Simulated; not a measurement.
`[CH3][GeH]([F])[SH]` + `CC(C)I` → `CC(C)(C)I` + `[F][GeH2][SH]` at 400 K and 1 bar (formal exchange of groups at a C–Ge bond).

Computed with an electronic-structure code on PBE0-D4/def2-TZVP structures; ΔE is electronic, products minus reactants. CCSD(T)/CBS adds triple-zeta CCSD(T) − MP2 to the extrapolated MP2 energy (def2 sets, frozen cores). Elements past krypton have def2 core potentials. For Ge, I outer-core shells are correlated without core-valence functions, which leaves a few kJ/mol of doubt a bond. Scalar relativity is left out up to krypton. Each species was taken in one conformer, which may not be the lowest.

```tsv
species	CCSD(T)/CBS energy (Eh)	H − E (kJ/mol)	S (J/(mol·K))
`[CH3][GeH]([F])[SH]`	-2614.81526	180.5	380.2
`CC(C)I`	-415.82387	272.9	350.2
`CC(C)(C)I`	-455.08918	352.1	372.8
`[F][GeH2][SH]`	-2575.53651	96.6	330.5
```

H − E and S are ideal-gas, rigid-rotor, harmonic terms from PBE0-D4/def2-TZVP, for one conformer and one mirror image of each species. 1 Eh = 2625.50 kJ/mol, R = 8.31446 J/(mol·K).

By hand: ΔE, ΔH, ΔS and ΔG.

ΔE = (-455.08918) + (-2575.53651) − (-2614.81526) − (-415.82387) = 0.01344 Eh = 35.3 kJ/mol. Δ(H − E) = 352.1 + 96.6 − 180.5 − 272.9 = -4.7, so ΔH = 30.6 kJ/mol. ΔS = 372.8 + 330.5 − 380.2 − 350.2 = -27.1 J/(mol·K). ΔG = 30.6 − 400 × (-27.1)/1000 = 41.4 kJ/mol.

By hand: the equilibrium constant, and the temperature at which ΔG would vanish if ΔH and ΔS stayed fixed.

log₁₀ K = −ΔG/(RT ln 10) = -5.4. ΔH and −TΔS have one sign here, so there is no such temperature.

TΔS isn't small against ΔH here. A doubt of 5 kJ/mol in ΔE shifts log₁₀ K by 0.7 here. Other conformers and mirror images would add mixing entropy, several J/(mol·K) or more a flexible species. These are equilibria of isolated gas molecules and say nothing of rates. Largest T1 diagnostic: 0.012 (customary marks: 0.02 for closed shells, 0.045 for open ones).

Wall-clock times of runs on species here (6 to 14 atoms): PBE0-D4/def2-TZVP relaxation (4 runs), 12 to 23 s each on 2 to 4 threads, plus one NVIDIA H100 GPU for one of the runs; PBE0-D4/def2-TZVP vibrational analysis (4 runs), 48 s to 2.2 min each on 2 to 4 threads, plus one NVIDIA H100 GPU for one of the runs. They ran on various AMD EPYC, Arm Neoverse and Intel Xeon processors (where recorded). Some hosts and some GPUs were shared, so the times are rough. The program was a development build.
